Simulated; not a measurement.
The numbers below are computed, except where a source is named.
Cn II, configuration [Hg] 5f14 6p5 6d10 7s2 (not the ground configuration).

Code: a radial shooting solver on a logarithmic mesh with Libxc functionals. Model: scalar-relativistic Kohn-Sham, PBEsol, spin-polarised, spherical densities, finite nucleus; open shells are filled with parallel spins first (spin-orbit coupling, left out, can overturn this in heavy ions); Fermi nuclear charge, rms radius 6.07 fm (estimated from 0.836 A^(1/3) + 0.57 fm).

Energy parts (eV):
part                       energy
total                 -1276111.10
kinetic                1688292.01
electron-nucleus      -3399529.63
Hartree                 453409.91
exchange-correlation    -18283.40

Orbitals (lengths in bohr, moments of r in powers of bohr; r(max) is where P^2 peaks):
| orbital | occ. | eigenvalue (eV) | <r^2> | r(max) | <r^4> |
|---|---|---|---|---|---|
| 1s up | 1 | -192101.9 | 0.0001407 | 0.005273 | 6.229e-08 |
| 1s down | 1 | -192101.8 | 0.0001407 | 0.005273 | 6.229e-08 |
| 2s up | 1 | -39111.43 | 0.002045 | 0.03431 | 7.579e-06 |
| 2s down | 1 | -39111.38 | 0.002045 | 0.03431 | 7.579e-06 |
| 2p up | 3 | -29398.66 | 0.002131 | 0.03185 | 9.216e-06 |
| 2p down | 3 | -29398.59 | 0.002131 | 0.03185 | 9.216e-06 |
| 3s up | 1 | -10485.28 | 0.01332 | 0.09937 | 0.0002702 |
| 3s down | 1 | -10485.23 | 0.01332 | 0.09937 | 0.0002702 |
| 3p up | 3 | -7894.222 | 0.01601 | 0.1080 | 0.0004017 |
| 3p down | 3 | -7894.165 | 0.01601 | 0.1080 | 0.0004017 |
| 3d up | 5 | -6318.572 | 0.01369 | 0.08951 | 0.0003246 |
| 3d down | 5 | -6318.515 | 0.01369 | 0.08951 | 0.0003246 |
| 4s up | 1 | -2997.851 | 0.05951 | 0.2203 | 0.005044 |
| 4s down | 1 | -2997.769 | 0.05951 | 0.2203 | 0.005044 |
| 4p up | 3 | -2159.495 | 0.07546 | 0.2468 | 0.008216 |
| 4p down | 3 | -2159.411 | 0.07546 | 0.2468 | 0.008216 |
| 4d up | 5 | -1560.210 | 0.08143 | 0.2496 | 0.01001 |
| 4d down | 5 | -1560.121 | 0.08143 | 0.2496 | 0.01001 |
| 4f up | 7 | -1003.596 | 0.07362 | 0.2102 | 0.009100 |
| 4f down | 7 | -1003.512 | 0.07361 | 0.2102 | 0.009099 |
| 5s up | 1 | -783.0664 | 0.2295 | 0.4390 | 0.07293 |
| 5s down | 1 | -782.9019 | 0.2295 | 0.4390 | 0.07292 |
| 5p up | 3 | -503.9152 | 0.3087 | 0.5033 | 0.1339 |
| 5p down | 3 | -503.7616 | 0.3086 | 0.5033 | 0.1338 |
| 5d up | 5 | -285.9113 | 0.3968 | 0.5537 | 0.2301 |
| 5d down | 5 | -285.7134 | 0.3964 | 0.5537 | 0.2295 |
| 6s up | 1 | -149.6327 | 0.9520 | 0.8707 | 1.267 |
| 6s down | 1 | -148.9252 | 0.9511 | 0.8700 | 1.266 |
| 5f up | 7 | -86.6340 | 0.5825 | 0.6126 | 0.5653 |
| 5f down | 7 | -86.2854 | 0.5808 | 0.6123 | 0.5622 |
| 6p up | 3 | -74.4398 | 1.496 | 1.057 | 3.238 |
| 6p down | 2 | -73.6519 | 1.500 | 1.057 | 3.264 |
| 6d up | 5 | -19.6456 | 3.115 | 1.364 | 16.30 |
| 6d down | 5 | -19.1658 | 3.171 | 1.370 | 16.97 |
| 7s up | 1 | -18.8839 | 5.840 | 1.996 | 51.27 |
| 7s down | 1 | -18.7849 | 5.883 | 2.003 | 52.02 |

The highest occupied level is 7s down at -18.785 eV. The density falls to 0.001 e/bohr^3 at r = 4.00 bohr.

Run time: the calculation behind this needed 0.54 s (wall time) on one thread (processor not recorded).
